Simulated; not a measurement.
Telling isomers of CH4GeSe apart by their spectra

These gas-phase data were calculated for one isomer of CH4GeSe at PBE0-D3(BJ)/pcseg-1 (harmonic, unscaled wavenumbers; equilibrium rotational constants with average atomic masses):

| Property | Result |
| --- | --- |
| rotational constants | 11.91, 2.301, 2.006 GHz |
| all wavenumbers above 1500 cm⁻¹ | 3258, 3152, 2212, 2197 |

Candidates:

(1) `[CH3][GeH]=[Se]`, a singlet
(2) `[CH2]1[GeH2][Se]1`, a singlet

Assign the data to one candidate and say why.

Candidate (2). 2 modes lie between 1900 and 2250 cm⁻¹, one for each Ge–H bond, while (1) has 1.

The same quantities for all candidates:

```tsv
	rotational constants (GHz)	wavenumbers above 1500 cm⁻¹	E above the lowest, PBE0-D3(BJ)/pcseg-1 (kcal/mol)
(1)	16.5, 1.895, 1.718	3207, 3171, 3069, 2112	0.0
(2)	11.91, 2.301, 2.006	3258, 3152, 2212, 2197	20.9
```

Harmonic stretches to hydrogen usually lie a few per cent above observed fundamentals. Programs: an electronic-structure code.

Time and hardware: 4 timed runs behind this (inputs of 7 atoms) took 9.3 to 66 s of wall time each, on 2 threads of Intel Xeon at 2.7 GHz. The hosts were shared with other jobs. The program was a development build.
